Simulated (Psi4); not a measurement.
Intended: H3O4P, charge -1, doublet, at a GFN2-xTB geometry (a state made from the parent by changing its charge; the spin is typed, not shown lowest) (a gas-phase anion, which may not be bound at this level), Psi4 1.11 with PBE/6-31G*.

Here is a job for Psi4.
```
memory 2 GB

molecule mol {
-1 2
O 
P  1 1.794299
O  2 1.493171 1 102.005765
O  2 1.948993 3 101.016678 1 -171.428378
O  2 1.647371 3 111.978023 1 95.969588
H  1 0.953805 2 100.730800 3 -9.059514
H  4 0.953398 2 101.728819 3 40.817132
H  5 0.955028 2 102.087845 3 96.014984
}

set {
  basis 6-31g*
  reference uks
}

energy('pbbe')
print_variables()
```

It wrote (shortened):

```
Traceback (most recent call last):
  File "psi4", line 375, in <module>
  File "<string>", line 29, in <module>
  File "site-packages/psi4/driver/driver.py", line 461, in energy
  File "site-packages/psi4/driver/task_planner.py", line 255, in task_planner
  File "site-packages/psi4/driver/driver_util.py", line 222, in negotiate_derivative_type
  File "site-packages/psi4/driver/driver_util.py", line 358, in highest_analytic_derivative_available

psi4.driver.p4util.exceptions.MissingMethodError: Method=pbbe is not available for any derivative level. Did you mean? pbeh pbe0 pbe rpbe oppbe wpbe

Printing out the relevant lines from the Psithon --> Python processed input file:
    H  5 0.955028 2 102.087845 3 96.014984
    ""","mol")
    core.IO.set_default_namespace("mol")
    core.set_global_option("BASIS", "6-31g*")
    core.set_global_option("REFERENCE", "uks")
--> energy('pbbe')
    print_variables()

!----------------------------------------------------------------------------------!
!                                                                                  !
!  Method=pbbe is not available for any derivative level. Did you mean? pbeh pbe0  !
!     pbe rpbe oppbe wpbe                                                          !
!                                                                                  !
!----------------------------------------------------------------------------------!
```

**Question.** Diagnose this run.

**Answer.** The functional is misspelt as pbbe. The program stops before any SCF cycle: `psi4.driver.p4util.exceptions.MissingMethodError: Method=pbbe is not available for any derivative level. Did you mean? pbeh pbe0 pbe rpbe oppbe wpbe`. Mend: type pbe.
```diff
-energy('pbbe')
+energy('pbe')
 print_variables()
```
The mended run converges to -643.59939 Eh.
